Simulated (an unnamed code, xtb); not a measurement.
**Two conformers of C2H6AlI**

We compare X, `C[CH2][AlH][I]`, a singlet, with Y, `C[CH2][AlH][I]`, a singlet. Both are isolated molecules in the gas phase, relaxed with BLYP-D3(BJ)/def2-SVP.

X (Å):

```csv
atom,x (Å),y (Å),z (Å)
C,0.5985,0.1719,-1.7756
C,0.3799,-0.9403,-0.7261
Al,-0.2704,-0.4130,1.0584
I,-0.7111,2.0224,1.5231
H,0.9663,-0.2362,-2.7405
H,-0.3391,0.7260,-1.9848
H,-0.3386,-1.7053,-1.1041
H,1.3214,-1.5137,-0.5551
H,-0.5430,-1.4321,2.2482
H,1.3378,0.9219,-1.4284
```

Y (Å):

```json
{"atom": "C", "x (Å)": "0.7177", "y (Å)": "-0.3123", "z (Å)": "0.3011"}
{"atom": "C", "x (Å)": "0.4374", "y (Å)": "-0.1666", "z (Å)": "1.8157"}
{"atom": "Al", "x (Å)": "-0.8123", "y (Å)": "-0.8682", "z (Å)": "-0.8131"}
{"atom": "I", "x (Å)": "-0.4427", "y (Å)": "-1.1011", "z (Å)": "-3.2934"}
{"atom": "H", "x (Å)": "-2.2753", "y (Å)": "-1.1875", "z (Å)": "-0.2757"}
{"atom": "H", "x (Å)": "0.0883", "y (Å)": "-1.1194", "z (Å)": "2.2654"}
{"atom": "H", "x (Å)": "1.1041", "y (Å)": "0.6415", "z (Å)": "-0.1247"}
{"atom": "H", "x (Å)": "-0.3472", "y (Å)": "0.5912", "z (Å)": "2.0201"}
{"atom": "H", "x (Å)": "1.3440", "y (Å)": "0.1446", "z (Å)": "2.3765"}
{"atom": "H", "x (Å)": "1.5372", "y (Å)": "-1.0442", "z (Å)": "0.1182"}
```

Task: Estimate which is lower in electronic energy at CCSD(T)/def2-SVP + ΔMP2/def2-TZVPP, and by roughly how much.

Result: Too close to call at this level: CCSD(T)/def2-SVP + ΔMP2/def2-TZVPP gives E(Y) − E(X) = +0.50 kcal/mol.

How the difference moves with the method:

| level | geometry | E(Y) − E(X) (kcal/mol) | departure from the last row (kcal/mol) | job, with rough time for the two |
| --- | --- | --- | --- | --- |
| BLYP-D3(BJ)/def2-SVP | BLYP-D3(BJ)/def2-SVP | +0.63 | +0.13 | optimisation, 42 s |
| HF/def2-SVP | BLYP-D3(BJ)/def2-SVP | +0.04 | −0.45 | part of the CCSD(T) run |
| MP2/def2-SVP | BLYP-D3(BJ)/def2-SVP | +0.47 | −0.03 | part of the CCSD(T) run |
| CCSD(T)/def2-SVP | BLYP-D3(BJ)/def2-SVP | +0.42 | −0.08 | single point |
| CCSD(T)/def2-SVP + ΔMP2/def2-TZVPP | BLYP-D3(BJ)/def2-SVP | +0.50 |  | single point, 32 s |

The largest departure from CCSD(T)/def2-SVP + ΔMP2/def2-TZVPP is that of HF/def2-SVP, 0.45 kcal/mol. Levels run at GFN2-xTB geometries aren't shown. The last row adds to CCSD(T) the change of the MP2 difference between the two basis sets, here +0.08 kcal/mol.

With harmonic frequencies from BLYP-D3(BJ)/def2-SVP (ideal gas, rigid rotor, one conformer each, 1000 K, 1 atm): on the last row, ΔE + ΔZPE = +0.41 kcal/mol. A mode under 50 cm⁻¹ makes harmonic enthalpies and free energies unreliable, so none is given.

The correlated steps freeze 11 core orbitals; the filled d shell of I is correlated, in a basis made for valence electrons. Atoms past krypton carry core potentials in the def2 sets and no spin–orbit term is included. Run with the unnamed code; the last row on 2 threads of Arm Neoverse V1 on a shared host.

Timing: inputs of 10 atoms, on 2 threads of Arm Neoverse V1. The machines were shared, and the unnamed code was a development build.
